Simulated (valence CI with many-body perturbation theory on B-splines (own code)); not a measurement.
The numbers below are computed, except where a source is named.
# Ds VII: what each term of the Hamiltonian does

Level of theory: relativistic CI+MBPT: four valence electrons over a frozen Dirac-Fock core [Rn] 5f14, radial functions for each j: 9 s, 9 p, 10 d, 8 f, 5 g, 3 h, 1 i, with the one-electron correlation potential Σ1 (screened to all orders), the two-electron term Σ2, the three-electron term Σ3, Breit, model QED; selected single and double excitations, second order for the rest, scaled by the run's own slope (own B-spline code, finite nucleus).

No measured spectrum was set against this ion. As an estimate, terms of the open shell hold to 2 to 4 % of their energy, and close levels can change places; different configurations can be misplaced against each other by 1,000 to 8,000 cm⁻¹. Core correlation moves these levels by up to 14000 cm⁻¹, and in measured spectra 5 to 20 % of such shifts remained as error; rates that hang on mixing are uncertain with them. The start configuration was taken from a lighter ion of the sequence.

Each rung adds one term. CI alone is the Dirac-Coulomb CI over the frozen core; QED comes last and gives the full result, which names the levels. Energies are above (6d3/2^4) J=0 on the same rung, in eV.

Levels are named by their leading jj configuration (3d3/2^4 stands for four electrons in 3d with j = 3/2), which in mixed levels can hold well under half, so a name can repeat and another be missing. Letters in brackets count levels of one name in rising energy.

| Level | CI alone | + Σ1 | + Σ2 | + Σ3 | + Breit | Full |
| --- | --- | --- | --- | --- | --- | --- |
| (6d3/2^3 6d5/2) J=1 | 2.200 | 2.481 | 2.495 | 2.500 | 2.462 | 2.470 |
| (6d3/2^3 6d5/2) J=2 | 3.332 | 3.680 | 3.707 | 3.709 | 3.662 | 3.672 |
| (6d3/2^3 6d5/2) J=4 | 3.592 | 3.898 | 3.948 | 3.941 | 3.899 | 3.907 |
| (6d3/2^3 6d5/2) J=3 | 3.820 | 4.171 | 4.209 | 4.205 | 4.158 | 4.168 |
| (6d3/2^2 6d5/2^2) J=0 [a] | 5.311 | 5.881 | 6.032 | 6.029 | 5.952 | 5.970 |
| (6d3/2^2 6d5/2^2) J=2 [a] | 5.584 | 6.113 | 6.237 | 6.249 | 6.180 | 6.198 |
| (6d3/2^2 6d5/2^2) J=4 [a] | 5.734 | 6.315 | 6.395 | 6.394 | 6.314 | 6.330 |
| (6d3/2^2 6d5/2^2) J=3 [a] | 5.931 | 6.496 | 6.565 | 6.562 | 6.486 | 6.503 |
| (6d3/2^2 6d5/2^2) J=1 | 6.174 | 6.737 | 6.945 | 6.963 | 6.893 | 6.920 |
| (6d3/2^2 6d5/2^2) J=5 | 6.461 | 7.046 | 7.121 | 7.114 | 7.034 | 7.050 |
| (6d3/2^2 6d5/2^2) J=6 | 6.847 | 7.441 | 7.524 | 7.516 | 7.433 | 7.450 |
| (6d3/2^2 6d5/2^2) J=2 [b] | 6.825 | 7.355 | 7.573 | 7.588 | 7.523 | 7.553 |
| (6d3/2^2 6d5/2^2) J=3 [b] | 7.137 | 7.712 | 7.826 | 7.821 | 7.746 | 7.765 |
| (6d3/2^2 6d5/2^2) J=4 [b] | 7.179 | 7.781 | 7.914 | 7.899 | 7.818 | 7.836 |
| (6d3/2^2 6d5/2^2) J=2 [c] | 7.849 | 8.410 | 8.747 | 8.768 | 8.707 | 8.743 |
| (6d3/2^3 7s) J=1 | 7.723 | 8.082 | 8.678 | 8.724 | 8.743 | 8.843 |
| (6d3/2^2 6d5/2^2) J=4 [c] | 8.434 | 9.180 | 9.328 | 9.325 | 9.227 | 9.250 |
| (6d3/2^3 7s) J=2 | 8.460 | 8.950 | 9.469 | 9.496 | 9.482 | 9.561 |
| (6d3/2 6d5/2^3) J=3 [a] | 8.975 | 9.825 | 10.051 | 10.049 | 9.935 | 9.963 |

Q: How does the ionisation energy move along the ladder, and which term matters most?

A: CI alone 81.219, + Σ1 82.938, + Σ2 83.820, + Σ3 83.801, + Breit 83.765, + QED 83.784 eV. The largest step is Σ1, 1.719 eV.

Time and hardware: the run behind this needed 5.3 min on one thread of Intel Xeon at 2.3 GHz. The host was shared with other jobs.
